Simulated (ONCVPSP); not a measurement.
**copper: ONCV pseudisation with PBE, fully relativistic reference atom.**

```
Element                 : copper
Generator               : ONCVPSP 4.0.1
Type                    : optimised norm-conserving Vanderbilt (ONCV)
Functional              : PBE
Relativity              : fully relativistic
Frozen core             : [Ar]
Valence charge          : 11
Reference configuration : 3d10 4s1
Partial waves           : 4s: rc 2.15 bohr, ncon 5, nbas 9, qcut 3.3 1/bohr, 2 projectors, debl 3.4 Ha; p scattering state at 0.44 Ha: rc 1.50 bohr, ncon 3, nbas 6, qcut 5.9 1/bohr, local; 3d: rc 1.50 bohr, ncon 4, nbas 8, qcut 12.7 1/bohr, 2 projectors, debl 3.4 Ha
Local potential         : the p channel
Core correction         : polynomial model core, fcfact 0.6
```

Open shells are filled in proportion to 2j + 1.

All-electron outer shells of the reference configuration (PBE, scalar-relativistic, ld1.x):

```csv
shell,level (eV),outermost node (bohr),outermost maximum (bohr)
3p,-72.14,0.26,0.62
3d,-5.04,–,0.60
4s,-4.61,0.89,2.27
```

Results:

```
Cutoffs needed             : 56 Ha and 64 Ha (the cutoffs (Ha) at which the residual kinetic energy of the hardest occupied pseudo-wave falls to 1 and 0.1 mHa per electron)
Ghost test                 : no bound ghost flagged; GHOST(+) flagged for s at 76.6 eV
Configuration tests        : 2 of 4 tests not solved or not reliable
rms error of d²Exc/dni dnj : 8.99 mHa without and 2.96 mHa with the model core
```

Generation and tests took about 2.9 s on one core of a shared server CPU.
